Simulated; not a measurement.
Results of a calculation; reference values are marked as such.
Th III, 88 electrons, occupied as [Rn] 5f1 6d1. Code: a radial shooting solver on a logarithmic mesh with Libxc functionals. Model: scalar-relativistic Kohn-Sham, SCAN, spin-polarised, spherical densities, finite nucleus; open shells are filled with parallel spins first (spin-orbit coupling, left out, can overturn this in heavy ions); meta-GGA in the generalised Kohn-Sham scheme; Fermi nuclear charge, rms radius 5.7848 fm.

Normalised radial functions P(r) = r R(r), r in bohr:

| r | 5f up |
|---|---|
| 0.002247 | 0.0000 |
| 0.003046 | 0.0000 |
| 0.004161 | 0.0000 |
| 0.005639 | 0.0000 |
| 0.007703 | 0.0000 |
| 0.01044 | 0.0001 |
| 0.01426 | 0.0003 |
| 0.01949 | 0.0010 |
| 0.02641 | 0.0027 |
| 0.03608 | 0.0076 |
| 0.04889 | 0.0193 |
| 0.0668 | 0.0467 |
| 0.09053 | 0.0997 |
| 0.1237 | 0.1895 |
| 0.169 | 0.3011 |
| 0.229 | 0.3752 |
| 0.3128 | 0.3238 |
| 0.424 | 0.0926 |
| 0.5792 | -0.2807 |
| 0.785 | -0.6244 |
| 1.072 | -0.8009 |
| 1.465 | -0.7632 |
| 1.986 | -0.5935 |
| 2.713 | -0.3781 |
| 3.676 | -0.1951 |
| 5.022 | -0.0725 |
| 6.807 | -0.0177 |
| 9.299 | -0.0022 |

5f up: eigenvalue -13.825 eV, 1 radial node at r = 0.461 bohr, <r> = 1.66 bohr, 90 % of the charge inside 2.73 bohr.

Empty levels of this run are not shown, since the potential may be unsettled where no density lies.

The run behind this needed 0.39 s of wall time on one thread (processor not recorded).
